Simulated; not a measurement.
What each rung costs, and what it gives

Saddle point of CH7NOSn, closed shell (CH₇NOSn ([CH3][O][SnH2][NH2]) → SnNH₃ ([NH][SnH2]) + CH₄O ([CH3][OH]) (still joined by a long Sn–O bond); bonds formed: O2–H5; bonds broken: N4–H5; bonds weakened to dative contacts: Sn1–O2), PBE0-D4/def2-TZVP structure:

Sn1  (-0.344, -0.324, 1.562)
O2  (0.015, 0.701, -0.396)
C3  (-0.357, 0.223, -1.680)
N4  (1.556, -0.491, 1.183)
H5  (0.965, 0.352, -0.058)
H6  (-1.418, -1.512, 0.960)
H7  (-1.176, 0.754, 2.605)
H8  (-0.257, -0.865, -1.748)
H9  (0.274, 0.689, -2.440)
H10  (-1.394, 0.499, -1.868)
H11  (2.135, -0.025, 1.879)
(Å)

Barriers are electronic and count from the start structure reached by relaxing down the imaginary mode.

Basis: as named in each row; cores frozen in the correlated methods. Filled d shells of the heavier atoms are correlated. Core potentials replace the inner electrons of the atoms past krypton. The def2 sets are not built for correlating such inner shells, so the correlated values are less sure here. B3LYP uses VWN-RPA correlation. Extrapolation: Hartree–Fock as exp(−7.88 √X), correlation as X^−2.97.

Times are rough, for one single point on 8 threads of a shared host (Intel Xeon Platinum 8488C).

The estimate by CCSD(T) at an estimated basis limit (MP2 extrapolated from triple and quadruple zeta, plus CCSD(T) − MP2 in triple zeta) is 48.69 kcal/mol.

```tsv
method	basis	time (s)	barrier (kcal/mol)	method less estimate
SPW92	def2-SVP	under 1	38.06	-10.63
PBE-D4	def2-SVP	under 1	40.68	-8.01
PBE0-D4	def2-SVP	under 1	46.64	-2.04
SPW92	def2-TZVPP	under 1	40.10	-8.59
PBE-D4	def2-TZVPP	under 1	42.72	-5.97
BLYP-D4	def2-TZVPP	under 1	43.51	-5.18
PBE0-D4	def2-TZVPP	1	48.35	-0.34
B3LYP-D4	def2-TZVPP	1	48.12	-0.56
BHLYP-D4	def2-TZVPP	1	54.45	5.76
CAM-B3LYP-D4	def2-TZVPP	1	51.03	2.34
wB97M-V	def2-SVP	1	49.00	0.32
r2SCAN-D4	def2-TZVPP	1	46.85	-1.83
r2SCAN0-D4	def2-TZVPP	2	50.54	1.85
PBE-QIDH	def2-TZVPP	2	50.78	2.09
B2PLYP	def2-TZVPP	2	48.43	-0.26
wB97X-V	def2-TZVPP	2	52.43	3.74
CCSD(T)	def2-SVP	3	49.53	0.85
B97M-V	def2-TZVPP	3	49.66	0.97
wB97M-V	def2-TZVPP	3	50.66	1.97
RPA on PBE	def2-TZVPP	3	47.94	-0.75
MP2	def2-QZVPP	8	47.74	-0.95
CCSD(T)	def2-TZVPP	53	49.29	0.60
```

All methods are single points on the PBE0-D4 structures.

No T1 diagnostic of these runs exceeds 0.020.

Labels in which every atom is bracketed show which atoms are joined, not bond orders.
